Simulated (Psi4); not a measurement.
NO, charge +1, singlet, geometry from GFN2-xTB (a state made from the parent by changing its charge). Base run: HF/6-31G* (Psi4).

Psi4 was given this input:
```
memory 2 GB

molecule {
1 1
N    -0.00000000   -0.00000000   -0.56106207
O     0.00000000    0.00000000    0.49092931
}

set {
  basis 6-31g*
  stability_analysis check
  scf_type pk
}

energy('scf')
print_variables()
```

The bond that is stretched is that between atoms 1 and 2. A test that says stable can miss a lower solution.

The base run was repeated with changes; each row names its change, and settings that it needs were set with it.

| change | ΔE vs base (mEh) | <S^2> | outcome |
|---|---|---|---|
| base | 0.000 | 0.000 | converged |
| stability_analysis = follow; reference = uhf | 0.000 | 0.000 | converged |
| bond × 1.25 | 167.1 | 0.000 | converged |
| stability_analysis = follow; reference = uhf; bond × 1.25 | 96.969 | 1.309 | converged |
| bond × 1.5 | 383.2 | 0.000 | converged |
| stability_analysis = follow; reference = uhf; bond × 1.5 | 149.0 | 2.023 | converged |
| bond × 1.8 | - | - | not converged |
| stability_analysis = follow; reference = uhf; bond × 1.8 | - | - | not converged |
| bond × 2.2 | 809.8 | 0.000 | converged |
| stability_analysis = follow; reference = uhf; bond × 2.2 | 168.6 | 2.874 | converged |
| bond × 3.0 | 993.9 | 0.000 | converged |
| stability_analysis = follow; reference = uhf; bond × 3.0 | 178.1 | 3.002 | converged |

Psi4 reported an instability in these rows: stability_analysis = follow; reference = uhf; bond × 1.25; stability_analysis = follow; reference = uhf; bond × 1.5; stability_analysis = follow; reference = uhf; bond × 2.2; stability_analysis = follow; reference = uhf; bond × 3.0 (restricted rows aren't judged here).

Where a bond breaks into two radicals, a solution with restricted orbitals usually stops being the lowest and lies too high; an unrestricted one lies lower at the price of spin contamination, which <S^2> shows.
